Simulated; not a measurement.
H2Al2Cl4O2, singlet, at a GFN2-xTB geometry (such geometries of metal compounds can be far from the true shape). Base run: the program with SVWN5/STO-3G.

Here is a job for the program.
Input:
```yaml
crystal:
  periodic: [false, false, false]
  atoms:
    - {symbol: Al, position_ang: [1.39554488, 0.13234819, -0.00591138]}
    - {symbol: Al, position_ang: [-1.39554488, -0.13234819, 0.00591138]}
    - {symbol: O, position_ang: [-0.11388515, 1.20008639, -0.01735302]}
    - {symbol: H, position_ang: [-0.20429387, 2.15278539, -0.03112887]}
    - {symbol: Cl, position_ang: [2.32316082, 0.24642157, 1.79528616]}
    - {symbol: Cl, position_ang: [2.31291134, 0.19324596, -1.81492406]}
    - {symbol: O, position_ang: [0.11388515, -1.20008639, 0.01735302]}
    - {symbol: H, position_ang: [0.20429387, -2.15278539, 0.03112887]}
    - {symbol: Cl, position_ang: [-2.31291134, -0.19324596, 1.81492406]}
    - {symbol: Cl, position_ang: [-2.32316082, -0.24642157, -1.79528616]}
basis:
  gaussian:
    orbitals: STO-3G
hamiltonian:
  xc: {name: SVWN5}
```

The base run was repeated with changes; each row names its change, and settings that it needs were set with it.

```tsv
change	ΔE vs base (eV)	<S^2>
base	0.00	0.000
charge = 0; multiplicity = 3	7.37	2.000
charge = -1; multiplicity = 2; reference = restricted open-shell	5.04	0.750
charge = 0; multiplicity = 5; reference = restricted open-shell	16.49	6.000
charge = -1; multiplicity = 2	5.04	0.750
charge = 0; multiplicity = 5	16.49	6.001
reference = unrestricted	0.00	0.000
charge = 1; multiplicity = 4	15.30	3.750
charge = 2; multiplicity = 1	21.68	0.000
charge = 1; multiplicity = 2; reference = restricted open-shell	7.92	0.750
charge = 1; multiplicity = 2	7.92	0.750
charge = 0; multiplicity = 3; reference = restricted open-shell	7.37	2.000
```

All states are at the same geometry, so the differences are vertical. Another spin state of an ion may lie lower. Anions depend strongly on diffuse functions, and one that lies above the neutral species isn't bound at this level. A row whose <S^2> is well above S(S+1) is a mixture of spin states.
